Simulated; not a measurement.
Values are calculated unless marked as measured or tabulated.
Species: Rf V. Configuration: [Rn] 5f14.

Level of theory: non-relativistic Kohn-Sham, PBE, spin-polarised, spherical densities, point nucleus; relativity is left out, which matters for an element this heavy (a radial shooting solver on a logarithmic mesh with Libxc functionals).

Energy parts (eV):
part                       energy
total                  -934411.93
kinetic                 934247.95
electron-nucleus      -2213667.38
Hartree                 359487.09
exchange-correlation    -14479.58

Orbitals (lengths in bohr, moments of r in powers of bohr; <r^-3> diverges for s and p1/2; r(max) is where P^2 peaks):
[
 {"orbital": "1s", "occ.": "2", "eigenvalue (eV)": "-129622.6", "<r^4>": "1.998e-07", "r(max)": "0.009651", "<1/r>": "103.4", "<r^-3>": "-"},
 {"orbital": "2s", "occ.": "2", "eigenvalue (eV)": "-23074.28", "<r^4>": "0.00003064", "r(max)": "0.05204", "<1/r>": "24.66", "<r^-3>": "-"},
 {"orbital": "2p", "occ.": "6", "eigenvalue (eV)": "-22418.37", "<r^4>": "0.00001886", "r(max)": "0.04021", "<1/r>": "24.71", "<r^-3>": "41270"},
 {"orbital": "3s", "occ.": "2", "eigenvalue (eV)": "-6075.998", "<r^4>": "0.0009484", "r(max)": "0.1396", "<1/r>": "9.818", "<r^-3>": "-"},
 {"orbital": "3p", "occ.": "6", "eigenvalue (eV)": "-5746.138", "<r^4>": "0.0008122", "r(max)": "0.1304", "<1/r>": "9.790", "<r^-3>": "9592"},
 {"orbital": "3d", "occ.": "10", "eigenvalue (eV)": "-5129.648", "<r^4>": "0.0005048", "r(max)": "0.1011", "<1/r>": "9.757", "<r^-3>": "1770"},
 {"orbital": "4s", "occ.": "2", "eigenvalue (eV)": "-1656.576", "<r^4>": "0.01674", "r(max)": "0.2996", "<1/r>": "4.558", "<r^-3>": "-"},
 {"orbital": "4p", "occ.": "6", "eigenvalue (eV)": "-1497.557", "<r^4>": "0.01677", "r(max)": "0.2953", "<1/r>": "4.489", "<r^-3>": "2631"},
 {"orbital": "4d", "occ.": "10", "eigenvalue (eV)": "-1199.254", "<r^4>": "0.01633", "r(max)": "0.2813", "<1/r>": "4.357", "<r^-3>": "453.4"},
 {"orbital": "4f", "occ.": "14", "eigenvalue (eV)": "-780.6077", "<r^4>": "0.01409", "r(max)": "0.2331", "<1/r>": "4.162", "<r^-3>": "124.8"},
 {"orbital": "5s", "occ.": "2", "eigenvalue (eV)": "-397.4918", "<r^4>": "0.2612", "r(max)": "0.5966", "<1/r>": "2.195", "<r^-3>": "-"},
 {"orbital": "5p", "occ.": "6", "eigenvalue (eV)": "-331.0378", "<r^4>": "0.3031", "r(max)": "0.6089", "<1/r>": "2.107", "<r^-3>": "691.8"},
 {"orbital": "5d", "occ.": "10", "eigenvalue (eV)": "-212.0067", "<r^4>": "0.4403", "r(max)": "0.6374", "<1/r>": "1.915", "<r^-3>": "103.2"},
 {"orbital": "5f", "occ.": "14", "eigenvalue (eV)": "-67.3070", "<r^4>": "1.501", "r(max)": "0.7156", "<1/r>": "1.489", "<r^-3>": "18.04"},
 {"orbital": "6s", "occ.": "2", "eigenvalue (eV)": "-85.6201", "<r^4>": "6.416", "r(max)": "1.265", "<1/r>": "0.9315", "<r^-3>": "-"},
 {"orbital": "6p", "occ.": "6", "eigenvalue (eV)": "-66.3211", "<r^4>": "9.749", "r(max)": "1.369", "<1/r>": "0.8382", "<r^-3>": "109.6"}
]

The highest occupied level is 6p at -66.321 eV. Virial ratio -V/T = 2.00018. The electron density at the nucleus is 8.152e+05 e/bohr^3.

Run time: the calculation behind this needed 0.3 s (wall time) on one thread (processor not recorded).
